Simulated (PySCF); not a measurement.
The PySCF input:
```python
from pyscf import gto, scf, dft

mol = gto.M(
    atom='''
C     1.43646973   -0.33192309    0.77233591
Se    0.01776368    0.16430934   -0.42584659
C    -1.49741081   -0.23176581    0.68859745
H     1.39335021   -1.40350688    0.97191605
H     2.39274490   -0.08971693    0.31358720
H     1.33371012    0.20249750    1.71688143
H    -1.44849712   -1.26424698    1.03489391
H    -2.41075515   -0.07687321    0.11817061
H    -1.49887155    0.42746234    1.55773464
''',
    basis='sto-3g',
    charge=1,
    spin=1,
    verbose=4,
)

mf = dft.UKS(mol)
mf.xc = 'pbe0'
mf.kernel()
mf.analyze()
```

### Question
What does this run give for the number of basis functions, nuclear repulsion energy, <S^2>, HOMO energy, total energy?

### Answer

The number of basis functions is 34 and the nuclear repulsion energy is 188.1670 Eh. The <S^2> is 0.752, the HOMO energy is -13.78 eV and the total energy is -2453.2081 Eh.

These values belong to the state on which the SCF converged, which isn't shown to be the lowest.
